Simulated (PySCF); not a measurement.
## $^{19}$F chemical shifts

Theory: GFN2-xTB geometry, PBE0/pcSseg-1 with gauge-including orbitals, in PySCF 2.14.0 with density-fitted response routines (non-relativistic, in vacuum, single conformer, rapidly exchanging positions averaged).

Shieldings were converted by a linear fit to measured shifts: $^{19}$F (scatter 6.0 ppm rms, 7.0 ppm with the 5 outliers that the fit left out vs CFCl3, solution or neat liquid, with a term for F on sp3 carbon). A few per cent of atoms miss by over 2 rms, more outside the fitted compound classes.

**Question.** Give the $^{19}$F shifts of `CC1=C(F)OC(F)=CC1`, `C=C[C@@]1(C(=O)F)C[C@H]1F`, `C#C[C@H](CF)/C(C)=C/C`, `FCC1=C[C@@H](F)C=CO1`, `C#C/C(Cl)=C(/CCF)OC(F)F`.

**Answer.** 
| compound | environment | δ (ppm) |
| --- | --- | --- |
| [CH3:1][C:2]1=[C:3]([F:4])[O:5][C:6]([F:7])=[CH:8][CH2:9]1 | F7: vinylic fluorine | -95.1 |
| [CH3:1][C:2]1=[C:3]([F:4])[O:5][C:6]([F:7])=[CH:8][CH2:9]1 | F4: vinylic fluorine | -105.8 |
| [CH2:1]=[CH:2][C@@:3]1([C:4](=[O:5])[F:6])[CH2:7][C@H:8]1[F:9] | F6: fluorine bonded to C | 37.2 |
| [CH2:1]=[CH:2][C@@:3]1([C:4](=[O:5])[F:6])[CH2:7][C@H:8]1[F:9] | F9: fluorine on an sp3 carbon | -198.0 |
| C#C[C@H](CF)/C(C)=C/C | fluorine on an sp3 carbon | -210.1 |
| [F:1][CH2:2][C:3]1=[CH:4][C@@H:5]([F:6])[CH:7]=[CH:8][O:9]1 | F6: fluorine on an sp3 carbon | -116.4 |
| [F:1][CH2:2][C:3]1=[CH:4][C@@H:5]([F:6])[CH:7]=[CH:8][O:9]1 | F1: fluorine on an sp3 carbon | -238.6 |
| [CH:1]#[C:2]/[C:3]([Cl:4])=[C:5](/[CH2:6][CH2:7][F:8])[O:9][CH:10]([F:11])[F:12] | F11/12: fluorine of a CF2 group (×2) | -81.7 |
| [CH:1]#[C:2]/[C:3]([Cl:4])=[C:5](/[CH2:6][CH2:7][F:8])[O:9][CH:10]([F:11])[F:12] | F8: fluorine on an sp3 carbon | -216.7 |

**Question.** Order these by $^{19}$F shift, lowest first.
A. C=C1C=C(OC(F)F)C1
B. C=C=C[C@H](/C=C\C)CF
C. CO[C@@](F)([SiH3])C[SiH3]
D. FC[C@H]1[C@@H]2C=C[C@H]1CC2
E. C=C=C1CCC[C@H]1CF

**Answer.** B (-232.2 ppm, fluorine on an sp3 carbon), D (-221.7 ppm, fluorine on an sp3 carbon), E (-209.2 ppm, fluorine on an sp3 carbon), C (-127.4 ppm, fluorine on an sp3 carbon), A (-84.1 ppm, fluorine of a CF2 group).

Cost: 10 timed runs behind this (PBE0/pcSseg-1 NMR shielding; inputs of 15 to 20 atoms) took 25 to 68 s of wall time each (median 39 s), on one thread of various Arm Neoverse and Intel Xeon processors (where recorded). Some hosts were shared, so the times are rough.
